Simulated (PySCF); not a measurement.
An unknown is described by computed data only.

Elements present: Br, C, H and O. Monoisotopic mass: 261.8629 u.

| Property | Result |
| --- | --- |
| UV, strongest line | among the 10 lowest singlet transitions: S7 at 6.06 eV (204 nm, f = 0.624) [TDDFT CAM-B3LYP/def2-SVPD] |
| 1H NMR | chemical shifts (computed TMS as zero) by class: 8.51 (1 H), 8.29 (1 H), 7.82 (1 H), 7.57 (1 H) ppm [GIAO PBE0/pcSseg-1] |
| Triplet | lowest triplet excitation (Tamm–Dancoff): 3.60 eV [TDA CAM-B3LYP/def2-SVPD] |
| Dipole | 3.43 D [CAM-B3LYP/def2-SVPD] |
| Rotational structure | rotational constants A, B, C: 2.078, 0.237, 0.212 GHz [PBE0-D3(BJ)/def2-SVP] |
| Polarisability | 130.5 au [CAM-B3LYP/def2-SVPD] |
| 13C NMR | chemical shifts (computed TMS as zero) by class: 182.5 (1 C), 145.2 (1 C), 144.0 (1 C), 139.8 (1 C), 139.3 (1 C), 138.8 (1 C), 134.7 (1 C) ppm [GIAO PBE0/pcSseg-1] |
| UV, first state | lowest singlet excitation: 4.42 eV (281 nm, f = 0.000) [TDDFT CAM-B3LYP/def2-SVPD] |
| NMR, other nuclei | isotropic shieldings of nuclei other than C and H, by class: -266 (1 O), 1702 (1 Br), 1997 (1 Br) ppm [GIAO PBE0/pcSseg-1] |
| Valence photoelectron | vertical ionisation energy: 9.50 eV [ΔSCF CAM-B3LYP/def2-SVPD] |

Gas-phase values; electronic properties from PySCF, density fitting. Levels stand in brackets. NMR shifts are as computed; neighbouring signals can stand in another order in a measured spectrum. Geometry: PBE0-D3(BJ)/def2-SVP, one conformer, isolated molecule. Relativistic effects, spin–orbit coupling among them, are left out although an element past zinc is present. NMR classes are plain means over equivalent atoms (diastereotopic ones count apart unless rotation or inversion swaps them), as if these changed places fast.

Question: Which formula fits the mass and the elements?

Answer: C7H4Br2O (calculated 261.8629). No other formula that holds each of these elements comes within 0.0003 u with a fitting electron parity and a possible valence count.

Question: Propose a structure and show how it fits.

Answer: Numbering: `[O:1]=[C:2]([Br:3])[c:4]1[cH:5][cH:6][cH:7][c:8]([Br:9])[cH:10]1`. Its formula, C7H4Br2O, gives 5 degrees of unsaturation: 1 ring and 4 π bonds in the structure found (Kekulé form). 7 carbons fall into 7 classes; from least to most shielded: acyl halide carbon [C2] (182.5 ppm), aromatic CH carbon [C7] (145.2 ppm), aromatic C–Br carbon [C8] (144.0 ppm), aromatic CH carbon [C10] (139.8 ppm), aromatic CH carbon [C5] (139.3 ppm), substituted aromatic carbon [C4] (138.8 ppm), aromatic CH carbon [C6] (134.7 ppm). Hydrogen classes from least to most shielded: 1 H on an aromatic CH carbon, C5 (8.51 ppm), 1 H on an aromatic CH carbon, C10 (8.29 ppm), 1 H on an aromatic CH carbon, C7 (7.82 ppm), 1 H on an aromatic CH carbon, C6 (7.57 ppm). The other shieldings belong to: -266 ppm, carbonyl oxygen [O1]; 1702 ppm, bromine bonded to C [Br3]; 1997 ppm, aryl bromine [Br9]. The first electron is taken from the HOMO, whose largest Löwdin shares are 0.37 on the aryl bromine, 0.17 on the aromatic C–Br carbon, 0.14 on an aromatic CH carbon and 0.09 on an aromatic CH carbon. By its constants the optimised geometry is an asymmetric top. Structure: `O=C(Br)c1cccc(Br)c1`. Computed isomers that give other values at the same levels: `O=C(Br)c1ccccc1Br` (rotational constant A: 1.030 GHz; this holds for the one conformer computed). The assignments are read from this structure; whether some other isomer fits the data as well wasn't checked. NMR values of atoms bound to Br lack the spin–orbit term that these neighbours bring.

Shape of the structure used: `[O:1]=[C:2]([Br:3])[c:4]1[cH:5][cH:6][cH:7][c:8]([Br:9])[cH:10]1`: O1–C2–C4–C5 -179°.

Wall-clock times with 14 atoms in the input: PBE0/pcSseg-1 NMR shielding, 64 s; PBE0-D3(BJ)/def2-SVP geometry optimisation (2 runs), 3.2 to 5.5 min each; TDDFT CAM-B3LYP/def2-SVPD, 12 min. They ran on one thread of AMD EPYC 7R43 or Arm Neoverse V1. Each time covers all that its run computed. The hosts were shared, so the times are rough.
